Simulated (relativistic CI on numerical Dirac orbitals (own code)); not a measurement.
What each ingredient does to the levels of Ts115+

Base calculation: Dirac-Coulomb-Breit CI, orbitals from a KLI potential per configuration, QED by a radiative potential, unscaled Slater integrals.

Configurations in the expansion: 1s2, 1s.2s, 1s.2p, 1s.3s, 1s.3p, 1s.3d, 1s.4s, 1s.4p, 1s.4d, 1s.4f, 1s.5s, 1s.5p, 1s.5d, 1s.5f, 1s.5g, 1s.6s, 1s.6p, 1s.6d, 2s2. Levels of other configurations are missing.

Variants: (1) one mean potential for all configurations. Shifts of the energy above 1s2 1S_0, in eV, for the lowest level and the first level of each name with at least 55 % of one term (blank where a level changes its place among those of its configuration and J or its character, or is not in the variant):

```
      Level    Base  Δ(1)
   1s2 1S_0       0     0
1s.2p 3P°_1  173675    -5
 1s.2s 3S_1  173853    -4
1s.2p 3P°_0  174041    -6
 1s.2s 1S_0  174426     0
1s.2p 3P°_2  189428    -5
1s.2p 1P°_1  189507    -4
1s.3p 3P°_1  211079    -5
 1s.3s 3S_1  211144    -5
1s.3p 3P°_0  211166    -6
 1s.3s 1S_0  211291    -4
 1s.3d 3D_2  215765    -5
1s.3p 3P°_2  215766    -5
 1s.3d 3D_1  215782    -5
1s.3p 1P°_1  215793    -5
 1s.3d 3D_3  216694    -5
 1s.3d 1D_2  216703    -5
1s.4p 3P°_1  223382    -5
 1s.4s 3S_1  223409    -5
1s.4p 3P°_0  223415    -5
 1s.4s 1S_0  223467    -5
1s.4p 3P°_2  225306    -5
```

At this charge energies of transitions that change n are usually good to better than 1 %, and those within a shell (Δn = 0) to a few per cent.

Ionisation energy from the two ground configurations alone: base 237456 eV.

LS names give the leading component of a level, which can be under half, so a name can repeat, a term be missing and a line seem to break the LS rules.

Of two timed runs behind this, the shorter took 1.7 s of wall time and the longer 4.2 s, on one thread (processor not recorded).
